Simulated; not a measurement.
A set of 12 reactions (redistribution), with CCSD(T)/CBS values in kJ/mol:

```json
{"reaction": "`F[SiH2]S[SiH](F)F` + `N[SiH2][SeH]` → `F[SiH](F)[SeH]` + `N[SiH2]S[SiH2]F`", "ΔE": "0.2"}
{"reaction": "`[OH][In]([OH])[Br]` + `CO[Si](Cl)(Cl)Cl` → `C[O][In]([OH])[Br]` + `O[Si](Cl)(Cl)Cl`", "ΔE": "11.6"}
{"reaction": "`OP[SiH2][SeH]` + `[SiH3][CH2][InH2]` → `O[PH][InH2]` + `[SiH3]C[SiH2][SeH]`", "ΔE": "-37.9"}
{"reaction": "`CS[SiH]` + `C[SiH](N)Cl` → `C[SiH]` + `CS[SiH](N)Cl`", "ΔE": "80.5"}
{"reaction": "`C[Si](N)(O)O[SiH3]` + `C=[CH][AlH][CH3]` → `C=C[Si](C)(N)O` + `[CH3][AlH][O][SiH3]`", "ΔE": "-25.0"}
{"reaction": "`C[CH2][GeH3]` + `C[S][AlH][Cl]` → `C[CH2][GeH2][Cl]` + `C[S][AlH2]`", "ΔE": "85.5"}
{"reaction": "`N[SiH2]C(F)[TeH]` + `OB[SiH3]` → `OB[TeH]` + `N[SiH2]C(F)[SiH3]`", "ΔE": "-83.2"}
{"reaction": "`C[Si](C)(C)O` + `[CH3][W](=[O])(=[O])[Cl]` → `C[Si](C)(O)Cl` + `[CH3][W]([CH3])(=[O])=[O]`", "ΔE": "29.7"}
{"reaction": "`C[NH][Al]([F])[F]` + `[MgH][Br]` → `C[NH][Al]([F])[Br]` + `[F][MgH]`", "ΔE": "47.7"}
{"reaction": "`C=N[Si](N)(O)F` + `[Br][GaH][Br]` → `C=N[SiH](O)F` + `[NH2][Ga]([Br])[Br]`", "ΔE": "27.6"}
{"reaction": "`O=CC(F)[SiH2]Cl` + `CNBF` → `CN[SiH2]Cl` + `O=CC(F)BF`", "ΔE": "63.8"}
{"reaction": "`N[SiH2]S[SiH](N)F` + `N[Si@H](Cl)O[Si@@H](N)O` → `N[SiH2]O[SiH](N)Cl` + `N[Si@H](F)S[Si@@H](N)O`", "ΔE": "2.4"}
```

Program: an electronic-structure code. Geometries: PBE0-D4/def2-TZVP. ΔE: electronic, gas phase. CCSD(T)/CBS adds triple-zeta CCSD(T) − MP2 to the extrapolated MP2 energy (def2 sets, frozen cores). This one scheme is used for every species. DFT in def2-TZVPP. B3LYP here is the variant with VWN-RPA as its local correlation; programs differ in this. def2 core potentials past Kr. For Br, Ga, Ge, In, Mg, Se, Te, W outer-core shells are correlated without core-valence functions, which leaves a few kJ/mol of doubt a bond. Scalar relativity is left out up to krypton. One conformer a species, not always the lowest.

Problem. Give the mean, mean absolute and largest difference (level minus CCSD(T)/CBS, kJ/mol) for: PBE-D4, r2SCAN-D4, PBE0-D4, ωB97X-V, B2PLYP, PBE, r2SCAN, B3LYP, MP2/def2-TZVPP, SCS-MP2/def2-TZVPP, CCSD/def2-TZVPP, CCSD(T)/def2-TZVPP, MP2/CBS(def2), CCSD/CBS(def2). (Best estimate.)

Solution. The calculation gave: 
```csv
level,mean,mean absolute,largest
PBE-D4,0.3,4.0,9.6
r2SCAN-D4,1.2,3.3,9.7
PBE0-D4,0.4,2.6,8.0
ωB97X-V,-0.6,2.2,-5.2
B2PLYP,0.5,2.6,5.7
PBE,0.6,4.0,12.8
r2SCAN,1.3,3.5,10.7
B3LYP,0.8,3.0,8.2
MP2/def2-TZVPP,-0.3,2.6,9.4
SCS-MP2/def2-TZVPP,-0.2,2.7,7.6
CCSD/def2-TZVPP,-0.2,2.2,7.3
CCSD(T)/def2-TZVPP,0.1,1.1,4.9
MP2/CBS(def2),-0.3,2.4,8.5
CCSD/CBS(def2),-0.3,1.4,-3.3
```

The largest T1 diagnostic in the set is 0.023, for `[CH3][W]([CH3])(=[O])=[O]` (customary mark 0.02).

CCSD(T)/CBS is a level of theory with its own doubt, and the functionals carry their triple-zeta basis error, so these figures describe this set and don't rank the functionals.

Wall-clock times of runs on species here (3 to 15 atoms): PBE-D4/def2-TZVPP single point (48 runs), 0.45 to 18 s each on 2 to 4 threads, plus one NVIDIA H100 GPU for 6 of the runs; r2SCAN-D4/def2-TZVPP single point (48 runs), 0.85 to 17 s each on 2 to 4 threads, plus one NVIDIA H100 GPU for 6 of the runs; PBE0-D4/def2-TZVP relaxation (48 runs), 2.3 s to 6.6 min each on 2 to 4 threads, plus one NVIDIA H100 GPU for 11 of the runs; PBE0-D4/def2-TZVP vibrational analysis (35 runs), 5.5 s to 5.1 min each on 2 to 4 threads, plus one NVIDIA H100 GPU for 2 of the runs. They ran on various AMD EPYC, Arm Neoverse and Intel Xeon processors (where recorded). Some hosts and some GPUs were shared, and the program was a development build.
